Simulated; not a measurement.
Reaction (cleavage of the Si–Ge bond): `F[SiH2][GeH2][SiH3]` + `[CH2]1[NH][AlH]1` → `[SiH3][N]1[CH2][AlH]1` + `F[SiH2][GeH3]`

Computed with an electronic-structure code on PBE0-D4/def2-TZVP structures; ΔE is electronic, products minus reactants. CBS: MP2 limit from def2 TZ/QZ plus the TZ coupled-cluster correction, frozen cores. Functionals use def2-TZVPP. B3LYP here is the variant with VWN-RPA as its local correlation; programs differ in this. For Ge outer-core shells are correlated without core-valence functions, which leaves a few kJ/mol of doubt a bond. Scalar relativity is left out up to krypton. One conformer a species, not always the lowest.

`F[SiH2][GeH2][SiH3]`:

Z-matrix (Å, degrees):
```
Si
Ge 1 2.379
F 1 1.607 2 108.9
H 1 1.486 2 112.5 3 119.2
H 1 1.486 2 110.8 3 -118.2
Si 2 2.379 1 111.1 3 51.3
H 2 1.541 1 107.8 3 171.8
H 2 1.540 1 110.0 3 -71.0
H 6 1.487 2 109.4 1 56.6
H 6 1.486 2 109.7 1 -63.0
H 6 1.487 2 110.6 1 176.6
```

`[CH2]1[NH][AlH]1`:

Z-matrix (Å, degrees):
```
C
Al 1 1.919
N 1 1.507 2 58.8
H 1 1.093 2 122.8 3 101.9
H 1 1.093 2 122.8 3 -101.9
H 2 1.571 1 166.1 3 -180.0
H 3 1.005 1 121.0 2 180.0
```

`[SiH3][N]1[CH2][AlH]1`:

Z-matrix (Å, degrees):
```
Si
N 1 1.707
H 1 1.493 2 111.7
H 1 1.493 2 111.6 3 119.4
H 1 1.488 2 109.0 3 -120.3
C 2 1.531 1 123.6 3 -59.8
Al 2 1.743 1 165.7 3 120.1
H 6 1.092 2 114.1 1 -64.4
H 6 1.092 2 114.1 1 64.4
H 7 1.568 2 144.6 1 0.1
```

`F[SiH2][GeH3]`:

Z-matrix (Å, degrees):
```
Si
Ge 1 2.380
F 1 1.606 2 109.6
H 1 1.485 2 111.2 3 -119.0
H 1 1.486 2 111.2 3 119.0
H 2 1.539 1 108.9 3 179.7
H 2 1.536 1 110.9 3 60.3
H 2 1.536 1 110.9 3 -60.9
```

```tsv
level	ΔE (kJ/mol)	difference from CCSD(T)/CBS
PBE-D4	-31.5	14.9
PBE0-D4	-36.4	10.0
B3LYP-D4	-47.5	-1.1
r2SCAN	-43.3	3.1
HF/def2-TZVPP	-66.0	-19.6
SCS-MP2/def2-TZVPP	-57.2	-10.8
CCSD/def2-TZVPP	-50.3	-3.9
SCS-MP2/def2-QZVPP	-56.8	-10.4
HF/CBS(def2)	-68.2	-21.8
CCSD/CBS(def2)	-47.9	-1.5
CCSD(T)/CBS	-46.4	0
```

Largest T1 diagnostic among the species: 0.015.

From PBE to PBE0 (25 % exact exchange), in def2-TZVPP and without D4, ΔE moves by −5.3 kJ/mol. In def2-TZVPP, CCSD(T) changes the Hartree–Fock value by +17.3 kJ/mol (the triples alone add +1.5 kJ/mol) and MP2 changes it by +12.0 kJ/mol.

CCSD(T)/CBS has its own doubt, a few kJ/mol and more with outer-core shells, so smaller differences from it don't rank the levels.

Wall-clock times of runs on species here (7 to 11 atoms): PBE-D4/def2-TZVPP single point (4 runs), 1.4 to 4.2 s each on 2 to 4 threads; PBE0-D4/def2-TZVPP single point (4 runs), 1.4 to 4.8 s each on 2 to 4 threads; B3LYP-D4/def2-TZVPP single point (4 runs), 1.9 to 7.5 s each on 2 to 4 threads; PBE0-D4/def2-TZVP relaxation (4 runs), 12 to 39 s each on 2 to 4 threads; CCSD(T)/def2-TZVPP single point (4 runs), 11 s to 1.8 min each on 2 to 4 threads; PBE0-D4/def2-TZVP vibrational analysis (3 runs), 42 s to 3.4 min each on 2 threads. They ran on various Arm Neoverse and Intel Xeon processors (where recorded). Some hosts were shared with other jobs. The program was a development build.
